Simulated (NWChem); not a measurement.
```json
[
 {"": "A", "SMILES": "F[SiH2]C(F)=C", "formula": "C2H4F2Si", "geometry optimised at": "PBE-D3(BJ)/def2-SVP"},
 {"": "B", "SMILES": "[F][Al]([SiH3])[Cl]", "formula": "AlSiH3ClF", "geometry optimised at": "PBE0/def2-SVP"},
 {"": "C", "SMILES": "C[Si]F", "formula": "CH3FSi, singlet", "geometry optimised at": "PBE0/def2-SVP"},
 {"": "D", "SMILES": "Cc1cncs1", "formula": "C4H5NS", "geometry optimised at": "PBE0/def2-SVP"}
]
```

### Question
Rank by static isotropic polarisability, lowest first, as NWChem gives it at B3LYP/6-31+G*. Flexible species stand in one conformer each, which need not be the lowest.

### Answer
C (42.7 bohr³), A (48.5 bohr³), B (62.7 bohr³), D (67.9 bohr³)
